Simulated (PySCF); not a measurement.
PySCF input file for 1-[(1R,2R)-2-fluorocyclopropyl]ethanone (C₅H₇FO), SMILES O=C(C)[C@@H]1[C@@H](C1)F, PBE/def2-TZVP. Geometry: B3LYP-D3(BJ)/def2-SVP. The values are those of a single conformer.

```python
import numpy as np
from pyscf import gto, scf, dft, lo
from pyscf.data import radii
from pyscf.prop.polarizability import rks as pol

mol = gto.M(
    atom='''
    C     2.33391946    0.17728429    0.34970285
    C     0.86194696   -0.04804991    0.61834108
    O     0.32508358    0.31750398    1.64033210
    C     0.09796065   -0.73380330   -0.48220492
    C    -1.34139193   -1.13078644   -0.19458714
    C    -1.07416910    0.01196174   -1.09449502
    F    -1.33735297    1.27378904   -0.66328969
    H     2.79106340    0.70843811    1.19420825
    H     2.84591201   -0.78708422    0.19352799
    H     2.46137150    0.76303388   -0.57587810
    H     0.69427862   -1.33268464   -1.17663656
    H    -1.73093392   -2.06291711   -0.61069871
    H    -1.66648291   -0.86892497    0.81662449
    H    -1.22929683   -0.08363268   -2.17473803
    ''',
    basis='def2-TZVP',
    charge=0,
    spin=0,
    max_memory=1600,
    verbose=4,
)
mf = dft.RKS(mol, xc='pbe').density_fit(auxbasis='def2-universal-jkfit')
mf.grids.level = 3
mf.conv_tol = 1e-10
mf.max_cycle = 100
mf.kernel()
mf.analyze()

# [left out here: the lines that compute and print the populations, bond orders and multipoles]
```

It prints:

```
[...]
MO #250 energy= 8.64114482990216   occ= 0
MO #251 energy= 8.68959672633916   occ= 0
MO #252 energy= 8.841524149836     occ= 0
MO #253 energy= 22.0316925980778   occ= 0
MO #254 energy= 22.1002850326188   occ= 0
MO #255 energy= 22.2121303522493   occ= 0
MO #256 energy= 22.2435068409816   occ= 0
MO #257 energy= 22.8132070724054   occ= 0
MO #258 energy= 43.4859850534638   occ= 0
MO #259 energy= 56.8083906770202   occ= 0
 ** Mulliken pop on meta-lowdin orthogonal AOs  **
 ** Mulliken pop  **
pop of  0 C 1s            1.99985
pop of  0 C 2s            1.04948
pop of  0 C 3s            0.00260
pop of  0 C 4s            0.00176
pop of  0 C 5s            0.00011
pop of  0 C 2px           1.05210
pop of  0 C 2py           1.12727
pop of  0 C 2pz           1.14256
pop of  0 C 3px           0.00345
pop of  0 C 3py           0.00216
pop of  0 C 3pz           0.00275
pop of  0 C 4px           0.00085
pop of  0 C 4py           0.00019
pop of  0 C 4pz           0.00034
pop of  0 C 3dxy          0.00050
pop of  0 C 3dyz          0.00098
pop of  0 C 3dz^2         0.00122
pop of  0 C 3dxz          0.00073
pop of  0 C 3dx2-y2       0.00106
pop of  0 C 4dxy          0.00027
pop of  0 C 4dyz          0.00018
pop of  0 C 4dz^2         0.00012
pop of  0 C 4dxz          0.00050
pop of  0 C 4dx2-y2       0.00014
pop of  0 C 4f-3          0.00004
pop of  0 C 4f-2          0.00020
pop of  0 C 4f-1          0.00095
pop of  0 C 4f+0          0.00004
pop of  0 C 4f+1          0.00028
pop of  0 C 4f+2          0.00016
pop of  0 C 4f+3          0.00063
pop of  1 C 1s            1.99986
pop of  1 C 2s            0.93701
pop of  1 C 3s            0.00762
pop of  1 C 4s            0.00066
pop of  1 C 5s            0.00018
pop of  1 C 2px           0.96957
pop of  1 C 2py           0.80978
pop of  1 C 2pz           0.87235
pop of  1 C 3px           0.00605
pop of  1 C 3py           0.00417
pop of  1 C 3pz           0.01114
pop of  1 C 4px           0.00067
pop of  1 C 4py           0.00034
pop of  1 C 4pz           0.00093
pop of  1 C 3dxy          0.00101
pop of  1 C 3dyz          0.00241
pop of  1 C 3dz^2         0.00269
pop of  1 C 3dxz          0.00235
pop of  1 C 3dx2-y2       0.00178
pop of  1 C 4dxy          0.00027
pop of  1 C 4dyz          0.00030
pop of  1 C 4dz^2         0.00049
pop of  1 C 4dxz          0.00058
pop of  1 C 4dx2-y2       0.00035
pop of  1 C 4f-3          0.00017
pop of  1 C 4f-2          0.00053
pop of  1 C 4f-1          0.00061
pop of  1 C 4f+0          0.00035
pop of  1 C 4f+1          0.00079
pop of  1 C 4f+2          0.00036
pop of  1 C 4f+3          0.00029
pop of  2 O 1s            1.99993
pop of  2 O 2s            1.68815
pop of  2 O 3s            0.00898
pop of  2 O 4s            0.00049
pop of  2 O 5s            0.00006
pop of  2 O 2px           1.74946
pop of  2 O 2py           1.42612
pop of  2 O 2pz           1.49333
pop of  2 O 3px           0.00594
pop of  2 O 3py           0.00225
pop of  2 O 3pz           0.00214
pop of  2 O 4px           0.00020
pop of  2 O 4py           0.00006
pop of  2 O 4pz           0.00021
pop of  2 O 3dxy          0.00111
pop of  2 O 3dyz          0.00318
pop of  2 O 3dz^2         0.00438
pop of  2 O 3dxz          0.00429
pop of  2 O 3dx2-y2       0.00072
pop of  2 O 4dxy          0.00005
pop of  2 O 4dyz          0.00017
pop of  2 O 4dz^2         0.00024
pop of  2 O 4dxz          0.00027
pop of  2 O 4dx2-y2       0.00004
pop of  2 O 4f-3          0.00003
pop of  2 O 4f-2          0.00018
pop of  2 O 4f-1          0.00017
pop of  2 O 4f+0          0.00014
pop of  2 O 4f+1          0.00038
pop of  2 O 4f+2          0.00008
pop of  2 O 4f+3          0.00002
pop of  3 C 1s            1.99985
pop of  3 C 2s            0.99247
pop of  3 C 3s            0.00295
pop of  3 C 4s            0.00105
pop of  3 C 5s            0.00011
pop of  3 C 2px           0.94815
pop of  3 C 2py           1.12030
pop of  3 C 2pz           1.09851
pop of  3 C 3px           0.00376
pop of  3 C 3py           0.00248
pop of  3 C 3pz           0.00367
pop of  3 C 4px           0.00041
pop of  3 C 4py           0.00052
pop of  3 C 4pz           0.00078
pop of  3 C 3dxy          0.00080
pop of  3 C 3dyz          0.00136
pop of  3 C 3dz^2         0.00129
pop of  3 C 3dxz          0.00058
pop of  3 C 3dx2-y2       0.00212
pop of  3 C 4dxy          0.00048
pop of  3 C 4dyz          0.00030
pop of  3 C 4dz^2         0.00041
pop of  3 C 4dxz          0.00046
pop of  3 C 4dx2-y2       0.00021
pop of  3 C 4f-3          0.00018
pop of  3 C 4f-2          0.00094
pop of  3 C 4f-1          0.00016
pop of  3 C 4f+0          0.00020
pop of  3 C 4f+1          0.00050
pop of  3 C 4f+2          0.00019
pop of  3 C 4f+3          0.00039
pop of  4 C 1s            1.99985
pop of  4 C 2s            1.00424
pop of  4 C 3s            0.00273
pop of  4 C 4s            0.00130
pop of  4 C 5s            0.00011
pop of  4 C 2px           1.02577
pop of  4 C 2py           1.08274
pop of  4 C 2pz           1.11318
pop of  4 C 3px           0.00360
pop of  4 C 3py           0.00373
pop of  4 C 3pz           0.00364
pop of  4 C 4px           0.00041
pop of  4 C 4py           0.00055
pop of  4 C 4pz           0.00054
pop of  4 C 3dxy          0.00167
pop of  4 C 3dyz          0.00259
pop of  4 C 3dz^2         0.00077
pop of  4 C 3dxz          0.00112
pop of  4 C 3dx2-y2       0.00105
pop of  4 C 4dxy          0.00021
pop of  4 C 4dyz          0.00026
pop of  4 C 4dz^2         0.00039
pop of  4 C 4dxz          0.00026
pop of  4 C 4dx2-y2       0.00034
pop of  4 C 4f-3          0.00018
pop of  4 C 4f-2          0.00044
pop of  4 C 4f-1          0.00022
pop of  4 C 4f+0          0.00058
pop of  4 C 4f+1          0.00048
pop of  4 C 4f+2          0.00021
pop of  4 C 4f+3          0.00042
pop of  5 C 1s            1.99986
pop of  5 C 2s            0.93897
pop of  5 C 3s            0.00522
pop of  5 C 4s            0.00065
pop of  5 C 5s            0.00011
pop of  5 C 2px           1.05993
pop of  5 C 2py           0.72814
pop of  5 C 2pz           1.04254
pop of  5 C 3px           0.00338
pop of  5 C 3py           0.00990
pop of  5 C 3pz           0.00559
pop of  5 C 4px           0.00024
pop of  5 C 4py           0.00033
pop of  5 C 4pz           0.00067
pop of  5 C 3dxy          0.00328
pop of  5 C 3dyz          0.00514
pop of  5 C 3dz^2         0.00169
pop of  5 C 3dxz          0.00132
pop of  5 C 3dx2-y2       0.00214
pop of  5 C 4dxy          0.00014
pop of  5 C 4dyz          0.00018
pop of  5 C 4dz^2         0.00049
pop of  5 C 4dxz          0.00019
pop of  5 C 4dx2-y2       0.00028
pop of  5 C 4f-3          0.00038
pop of  5 C 4f-2          0.00017
pop of  5 C 4f-1          0.00027
pop of  5 C 4f+0          0.00092
pop of  5 C 4f+1          0.00018
pop of  5 C 4f+2          0.00035
pop of  5 C 4f+3          0.00039
pop of  6 F 1s            1.99995
pop of  6 F 2s            1.83927
pop of  6 F 3s            0.00439
pop of  6 F 4s            0.00054
pop of  6 F 5s            0.00002
pop of  6 F 2px           1.92559
pop of  6 F 2py           1.57693
pop of  6 F 2pz           1.90969
pop of  6 F 3px           0.00268
pop of  6 F 3py           0.00149
pop of  6 F 3pz           0.00379
pop of  6 F 4px           0.00010
pop of  6 F 4py           0.00009
pop of  6 F 4pz           0.00011
pop of  6 F 3dxy          0.00137
pop of  6 F 3dyz          0.00171
pop of  6 F 3dz^2         0.00083
pop of  6 F 3dxz          0.00022
pop of  6 F 3dx2-y2       0.00229
pop of  6 F 4dxy          0.00012
pop of  6 F 4dyz          0.00019
pop of  6 F 4dz^2         0.00009
pop of  6 F 4dxz          0.00002
pop of  6 F 4dx2-y2       0.00025
pop of  6 F 4f-3          0.00008
pop of  6 F 4f-2          0.00002
pop of  6 F 4f-1          0.00005
pop of  6 F 4f+0          0.00003
pop of  6 F 4f+1          0.00000
pop of  6 F 4f+2          0.00006
pop of  6 F 4f+3          0.00007
pop of  7 H 1s            0.85289
pop of  7 H 2s            0.00557
pop of  7 H 3s            0.00278
pop of  7 H 2px           0.00012
pop of  7 H 2py           0.00015
pop of  7 H 2pz           0.00037
pop of  8 H 1s            0.85815
pop of  8 H 2s            0.00391
pop of  8 H 3s            0.00243
pop of  8 H 2px           0.00028
pop of  8 H 2py           0.00044
pop of  8 H 2pz           0.00007
pop of  9 H 1s            0.85528
pop of  9 H 2s            0.00404
pop of  9 H 3s            0.00250
pop of  9 H 2px           0.00013
pop of  9 H 2py           0.00024
pop of  9 H 2pz           0.00040
pop of  10 H 1s           0.86617
pop of  10 H 2s           0.00400
pop of  10 H 3s           0.00262
pop of  10 H 2px          0.00035
pop of  10 H 2py          0.00032
pop of  10 H 2pz          0.00043
pop of  11 H 1s           0.85772
pop of  11 H 2s           0.00449
pop of  11 H 3s           0.00266
pop of  11 H 2px          0.00026
pop of  11 H 2py          0.00051
pop of  11 H 2pz          0.00021
pop of  12 H 1s           0.83586
pop of  12 H 2s           0.00587
pop of  12 H 3s           0.00334
pop of  12 H 2px          0.00027
pop of  12 H 2py          0.00017
pop of  12 H 2pz          0.00060
pop of  13 H 1s           0.86826
pop of  13 H 2s           0.00539
pop of  13 H 3s           0.00311
pop of  13 H 2px          0.00027
pop of  13 H 2py          0.00041
pop of  13 H 2pz          0.00078
 [note: PySCF takes these on meta-Lowdin orbitals]
 ** Mulliken atomic charges  **
charge of    0C =     -0.39346
charge of    1C =      0.36436
charge of    2O =     -0.39278
charge of    3C =     -0.18559
charge of    4C =     -0.25359
charge of    5C =      0.18695
charge of    6F =     -0.27205
charge of    7H =      0.13811
charge of    8H =      0.13472
charge of    9H =      0.13740
charge of   10H =      0.12610
charge of   11H =      0.13416
charge of   12H =      0.15390
charge of   13H =      0.12177
Dipole moment(X, Y, Z, Debye):  1.21868, -2.15042, -2.71571
Mulliken charges [-0.3665  0.1582 -0.2503 -0.0976 -0.2202  0.0716 -0.1741  0.1365  0.1302
  0.1334  0.1124  0.1208  0.147   0.0987] spin [0. 0. 0. 0. 0. 0. 0. 0. 0. 0. 0. 0. 0. 0.]
lowdin charges [-0.2717 -0.3629  0.1592 -0.184  -0.1905 -0.3134  0.1669  0.1346  0.1388
  0.141   0.1537  0.1381  0.1552  0.135 ] spin [0. 0. 0. 0. 0. 0. 0. 0. 0. 0. 0. 0. 0. 0.]
meta_lowdin charges [-0.3935  0.3644 -0.3928 -0.1856 -0.2536  0.1869 -0.2721  0.1381  0.1347
  0.1374  0.1261  0.1342  0.1539  0.1218] spin [0. 0. 0. 0. 0. 0. 0. 0. 0. 0. 0. 0. 0. 0.]
IAO charges [-0.4825  0.3755 -0.3984 -0.2246 -0.3102  0.1704 -0.283   0.1701  0.1631
  0.1661  0.1555  0.1636  0.1833  0.151 ] spin [0. 0. 0. 0. 0. 0. 0. 0. 0. 0. 0. 0. 0. 0.]
bond order C1-C2: Mayer 0.982, Wiberg (Lowdin) 1.255
bond order C1-O3: Mayer -0.035, Wiberg (Lowdin) 0.184
bond order C2-O3: Mayer 2.139, Wiberg (Lowdin) 2.633
bond order C1-C4: Mayer -0.031, Wiberg (Lowdin) 0.154
bond order C2-C4: Mayer 0.944, Wiberg (Lowdin) 1.150
bond order O3-C4: Mayer -0.042, Wiberg (Lowdin) 0.189
bond order C2-C5: Mayer 0.019, Wiberg (Lowdin) 0.141
bond order C4-C5: Mayer 0.923, Wiberg (Lowdin) 1.183
bond order C2-C6: Mayer 0.038, Wiberg (Lowdin) 0.143
bond order C4-C6: Mayer 0.896, Wiberg (Lowdin) 1.146
bond order C5-C6: Mayer 1.006, Wiberg (Lowdin) 1.287
bond order C6-F7: Mayer 1.124, Wiberg (Lowdin) 1.711
bond order C1-H8: Mayer 0.966, Wiberg (Lowdin) 0.895
bond order C1-H9: Mayer 0.941, Wiberg (Lowdin) 0.881
bond order C1-H10: Mayer 0.939, Wiberg (Lowdin) 0.880
bond order C4-H11: Mayer 0.920, Wiberg (Lowdin) 0.808
bond order C5-H12: Mayer 0.933, Wiberg (Lowdin) 0.862
bond order C5-H13: Mayer 0.932, Wiberg (Lowdin) 0.837
bond order C6-H14: Mayer 0.976, Wiberg (Lowdin) 0.848
dipole / D [ 1.2187 -2.1504 -2.7157] traceless quadrupole (Buckingham) / D A [[ 4.2148  3.2088  0.4908]
 [ 3.2088 -0.8384  0.4927]
 [ 0.4908  0.4927 -3.3764]]
ESP charges [-0.6571  0.7219 -0.4756 -0.3165 -0.3601  0.0766 -0.1521  0.1846  0.1646
  0.1747  0.1496  0.1708  0.1928  0.1257]
Isotropic polarizability 63.2016986677
Polarizability anisotropy 15.7979474807
```

The run converged. Polarizabilities are in bohr³. The printed anisotropy is formed from the diagonal elements of the tensor alone, so it depends on the orientation of the molecule; the off-diagonal elements here (xy 4.09, xz 3.72, yz 3.40) make the true, rotation-invariant anisotropy larger.

Cost: around 110 core-seconds (rough).
